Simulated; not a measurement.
All-electron atom: Hs2+ in [Rn] 5f14 6d5 7s1. Method: scalar-relativistic Kohn-Sham, r2SCAN, spin-polarised, spherical densities, finite nucleus; open shells are filled with parallel spins first (spin-orbit coupling, left out, can overturn this in heavy ions); meta-GGA in the generalised Kohn-Sham scheme; Fermi nuclear charge, rms radius 5.97 fm (estimated from 0.836 A^(1/3) + 0.57 fm); computed with a radial shooting solver on a logarithmic mesh with Libxc functionals.

X-ray form factor f0, the Fourier transform of the density (f0(0) = 106):

sin(theta)/lambda (1/angstrom)  f0 (electrons)
0.05                                   104.902
0.1                                    101.874
0.15                                    97.555
0.2                                     92.629
0.25                                    87.594
0.3                                     82.724
0.4                                     73.862
0.5                                     66.264
0.6                                     59.841
0.8                                     49.866
1                                       42.669
1.25                                    36.143
1.5                                     31.158
2                                       23.319

Run time: the calculation behind this took 0.35 s (wall time) on one thread (processor not recorded).
